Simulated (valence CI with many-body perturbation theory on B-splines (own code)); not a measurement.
# Og2+: calculated level list

Calculated by configuration interaction combined with many-body perturbation theory (CI+MBPT): six valence electrons over a frozen Dirac-Fock core [Rn] 5f14 6d10, a basis of 9 s, 9 p, 8 d, 6 f, 3 g, 1 h functions for each j, with the one-electron correlation potential Σ1, the two-electron term Σ2, the three-electron term Σ3, Breit, model QED; selected CI, second order for the rest, scaled by the run's own slope (own B-spline code, finite nucleus).

No measured spectrum was set against this ion. As an estimate, levels hold to about 250 cm⁻¹ or 0.2 % of their energy and the worst to 1 %, as in measured heavy ions of charge 2 to 7. Among the levels kept, up to 490 cm⁻¹ of a level comes from second order outside the variational space, and about a tenth of that is noise between levels of different J, which matters for small intervals. The start configuration was taken from a lighter ion of the sequence.

Levels 1 to 28 of 28, with energies above the lowest level, (7s^2 7p1/2^2 7p3/2^2) J=2. "Leading %" is the weight of the configuration and term that name the level; weights of strongly mixed levels are sums over their largest components and can fall short. In the jj column 3d3/2^4 stands for four electrons in 3d with j = 3/2. Lifetimes count E1, E2, E3, M1 and M2 decay at the calculated energies, and are blank where another channel may lead or the interval is too uncertain; long ones can be off by a factor of two.

```tsv
No.	Configuration	Term	J	E (cm⁻¹)	Leading %	Lifetime	Second component	Leading jj
1	7s²7p⁴	³P	2	0.0	68		29 % 7s²7p⁴ ¹D	7s^2 7p1/2^2 7p3/2^2 (97 %)
2	7s²7p⁴	¹S	0	9900	60	2.43 s	36 % 7s²7p⁴ ³P	7s^2 7p1/2^2 7p3/2^2 (96 %)
3	7s²7p³8s	³P°	2	67800	45	1.43 ns	27 % 7s²7p³8s ⁵S°	7s^2 7p1/2^2 7p3/2 8s (97 %)
4	7s²7p³8s	¹P°	1	70691	28	732 ps	26 % 7s²7p³8s ³D°	7s^2 7p1/2^2 7p3/2 8s (91 %)
5	7s²7p³7d	³D°	2	85720	32	47.1 ns	21 % 7s²7p³7d ³F°	7s^2 7p1/2^2 7p3/2 7d3/2 (88 %)
6	7s²7p³7d	³F°	3	87933	27	6.05 ns	21 % 7s²7p³7d ⁵D°	7s^2 7p1/2^2 7p3/2 7d3/2 (81 %)
7	7s²7p³7d	³P°	0	89071	58	31.1 ms	28 % 7s²7p³7d ⁵D°	7s^2 7p1/2^2 7p3/2 7d3/2 (96 %)
8	7s²7p⁴	³P	1	89085	94	581 ns		7s^2 7p1/2 7p3/2^3 (94 %)
9	7s²7p³7d	³P°	1	89187	30	1.86 ns	26 % 7s²7p³7d ⁵D°	7s^2 7p1/2^2 7p3/2 7d3/2 (94 %)
10	7s²7p³7d	³F°	4	89997	47	25.5 ms	27 % 7s²7p³7d ⁵D°	7s^2 7p1/2^2 7p3/2 7d5/2 (97 %)
11	7s²7p⁴	¹D	2	92924	54	45.8 ns	23 % 7s²7p⁴ ³P	7s^2 7p1/2 7p3/2^3 (77 %)
12	7s²7p³7d	³D°	2	93056	32	410 ps	24 % 7s²7p³7d ³P°	7s^2 7p1/2^2 7p3/2 7d5/2 (88 %)
13	7s²7p³8p	³P	1	94103	31	5.66 ns	19 % 7s²7p³8p ⁵P	7s^2 7p1/2^2 7p3/2 8p1/2 (94 %)
14	7s²7p³8p	³D	2	94727	19	7.62 ns	15 % 7s²7p³8p ³F	7s^2 7p1/2^2 7p3/2 8p1/2 (80 %)
15	7s²7p³7d	³D°	3	98393	39	188 ps	23 % 7s²7p³7d ¹F°	7s^2 7p1/2^2 7p3/2 7d5/2 (80 %)
16	7s²7p³7d	³D°	1	101308	35	248 ps	24 % 7s²7p³7d ¹P°	7s^2 7p1/2^2 7p3/2 7d5/2 (86 %)
17	7s²7p³8p	³D	3	110824	46	1.39 ns	26 % 7s²7p³8p ⁵P	7s^2 7p1/2^2 7p3/2 8p3/2 (96 %)
18	7s²7p³8p	³P	1	111085	35	1.37 ns	23 % 7s²7p³8p ¹P	7s^2 7p1/2^2 7p3/2 8p3/2 (96 %)
19	7s²7p³8p	³P	2	112705	43	1.62 ns	16 % 7s²7p³8p ¹D	7s^2 7p1/2^2 7p3/2 8p3/2 (95 %)
20	6f7s²7p³	³G	3	115153	32	4.92 ns	29 % 6f7s²7p³ ³F	6f5/2 7s^2 7p1/2^2 7p3/2 (91 %)
21	7s²7p³8p	³P	0	115893	66	3.40 ns	28 % 7s²7p³8p ¹S	7s^2 7p1/2^2 7p3/2 8p3/2 (94 %)
22	6f7s²7p³	³G	4	117045	27	5.11 ns	25 % 6f7s²7p³ ⁵F	6f5/2 7s^2 7p1/2^2 7p3/2 (56 %)
23	6f7s²7p³	³G	5	118778	47	4.46 ns	27 % 6f7s²7p³ ⁵F	6f7/2 7s^2 7p1/2^2 7p3/2 (96 %)
24	6f7s²7p³	³F	2	118905	33	4.71 ns	25 % 6f7s²7p³ ⁵F	6f5/2 7s^2 7p1/2^2 7p3/2 (92 %)
25	6f7s²7p³	³D	3	119639	32	5.20 ns	16 % 6f7s²7p³ ⁵F	6f7/2 7s^2 7p1/2^2 7p3/2 (90 %)
26	6f7s²7p³	³D	1	119782	53	4.66 ns	28 % 6f7s²7p³ ⁵F	6f5/2 7s^2 7p1/2^2 7p3/2 (94 %)
27	6f7s²7p³	³F	4	122779	36	7.03 ns	28 % 6f7s²7p³ ¹G	6f7/2 7s^2 7p1/2^2 7p3/2 (55 %)
28	6f7s²7p³	³F	2	124490	29	3.98 ns	25 % 6f7s²7p³ ¹D	6f7/2 7s^2 7p1/2^2 7p3/2 (92 %)
```

The ionisation energy to 7s²7p³ ²P°3/2 of the next ion comes out as 24.446 eV. All 28 levels together are meant to be complete up to 127720 cm⁻¹.

Run time: the calculation behind this needed 21 min of wall time on one thread of Intel Xeon at 2.3 GHz. The host was shared with other jobs, which can slow a run.
